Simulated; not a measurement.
Species: the technetium ion Tc3+. Configuration: [Kr] 4d2 4f2 (not the ground configuration).

Method: Dirac Kohn-Sham, exchange-only B88, spin-unpolarised, spherical densities, finite nucleus; open shells are shared between the two j in proportion to 2j + 1; Fermi nuclear charge, rms radius 4.4112 fm; computed with a radial shooting solver on a logarithmic mesh with Libxc functionals.

Energy parts (hartree):
total: -4280.77589
kinetic: 4448.78475
electron-nucleus: -10283.61121
Hartree: 1679.48528
exchange: -125.43472

Orbitals (lengths in bohr, moments of r in powers of bohr):
orbital      occ.  eigenvalue (hartree)   <1/r>      <r^4>      <r>
1s1/2           2             -768.3103   44.71  6.518e-06  0.03428
2s1/2           2             -111.0345   10.20   0.001195   0.1492
2p1/2           2             -102.5319   10.18  0.0007904   0.1271
2p3/2           4             -98.18368   9.669  0.0008898   0.1318
3s1/2           2             -20.67835   3.509    0.06025   0.4150
3p1/2           2             -17.41164   3.410    0.06171   0.4088
3p3/2           4             -16.68321   3.287    0.06804   0.4194
3d3/2           4             -10.90374   3.106    0.06831   0.3964
3d5/2           6             -10.76348   3.074    0.07049   0.3998
4s1/2           2              -4.22486   1.325      2.188    1.037
4p1/2           2              -3.24414   1.216      3.063    1.114
4p3/2           4              -3.12692   1.182      3.355    1.140
4d3/2         0.8              -1.63116  0.9323      9.124    1.412
4d5/2         1.2              -1.61620  0.9247      9.381    1.422
4f5/2    0.857143              -0.48554  0.3881      254.9    3.190
4f7/2     1.14286              -0.48537  0.3878      255.4    3.192

The highest occupied level is 4f7/2 at -13.208 eV. The density falls to 0.001 e/bohr^3 at r = 4.63 bohr.

The calculation behind this took 0.1 s (wall time) on one thread (processor not recorded).
